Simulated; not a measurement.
Calculated with an electronic-structure code (gas phase, PBE0-D4/def2-TZVP geometries, no zero-point term in ΔE). CCSD(T)/CBS adds triple-zeta CCSD(T) − MP2 to the extrapolated MP2 energy (def2 sets, frozen cores). This one scheme is used for every species. Functionals use def2-TZVPP. B3LYP here is the variant with VWN-RPA as its local correlation; programs differ in this. For Br outer-core shells are correlated without core-valence functions, which leaves a few kJ/mol of doubt a bond. Scalar relativity is left out up to krypton.

`F[Si]1([SiH3])CC1` + HBr → `F[Si]1(Br)CC1` + SiH₄  (cleavage of the Si–Si bond)

`F[Si]1([SiH3])CC1`:

```xyz
12

F    -1.010    1.019   -1.795
Si   -0.305    0.307   -0.543
Si    0.467   -1.822   -1.042
C    -0.879    0.799    1.129
C     0.494    1.398    0.697
H    -0.648   -2.713   -1.455
H     1.088   -2.349    0.202
H     1.485   -1.781   -2.125
H    -1.693    1.513    1.209
H    -0.863    0.092    1.952
H     1.366    1.066    1.251
H     0.498    2.470    0.520
```

HBr:

Z-matrix (Å, degrees):
```
Br
H 1 1.420
```

`F[Si]1(Br)CC1`:

Z-matrix (Å, degrees):
```
Si
Br 1 2.189
C 1 1.807 2 122.4
F 1 1.587 2 108.8 3 -148.4
C 1 1.807 2 122.4 3 63.2
H 3 1.086 1 120.3 2 -147.1
H 3 1.085 1 121.1 2 3.1
H 5 1.085 1 121.0 2 -3.1
H 5 1.086 1 120.3 2 147.1
```

SiH₄:

Cartesian coordinates in Å:
```
Si 0.000 0.000 0.000
H -0.172 1.316 0.665
H -1.139 -0.242 -0.921
H 0.043 -1.072 1.026
H 1.269 -0.002 -0.771
```

```
             level  ΔE (kJ/mol)
           PBE0-D4        -78.2
          B3LYP-D4        -84.4
           ωB97X-V        -85.9
            r2SCAN        -85.0
     HF/def2-TZVPP       -103.3
SCS-MP2/def2-TZVPP        -95.7
    MP2/def2-QZVPP        -97.1
      HF/CBS(def2)       -103.2
```

Problem. What does CCSD(T)/CBS give? (Best estimate.)

Solution. Computed: -88.7 kJ/mol. The listed levels differ from it by 10.5, 4.3, 2.8, 3.7, -14.6, -7.0, -8.4, -14.5 kJ/mol.

Largest T1 diagnostic among the species: 0.012.

From PBE to PBE0 (25 % exact exchange), in def2-TZVPP and without D4, ΔE moves by −6.1 kJ/mol. In def2-TZVPP, CCSD(T) changes the Hartree–Fock value by +16.9 kJ/mol (the triples alone add +1.7 kJ/mol) and MP2 changes it by +7.6 kJ/mol.

CCSD(T)/CBS has its own doubt, a few kJ/mol and more with outer-core shells, so smaller differences from it don't rank the levels.

Wall-clock times of runs on species here (2 to 12 atoms): PBE0-D4/def2-TZVPP single point (4 runs), 0.45 to 4.5 s each on 2 to 4 threads; B3LYP-D4/def2-TZVPP single point (4 runs), 0.55 to 7 s each on 2 to 4 threads; PBE0-D4/def2-TZVP vibrational analysis (3 runs), 3.5 s to 3.7 min each on 2 to 4 threads; CCSD(T)/def2-QZVPP single point (2 runs), 6.5 to 12 s each on 2 threads; MP2/def2-QZVPP single point (2 runs), 25 to 32 s each on 4 threads; CCSD(T)/def2-TZVPP single point (4 runs), 0.89 s to 4 min each on 2 to 4 threads. They ran on various AMD EPYC, Arm Neoverse and Intel Xeon processors (where recorded). Some hosts were shared with other jobs. The program was a development build.
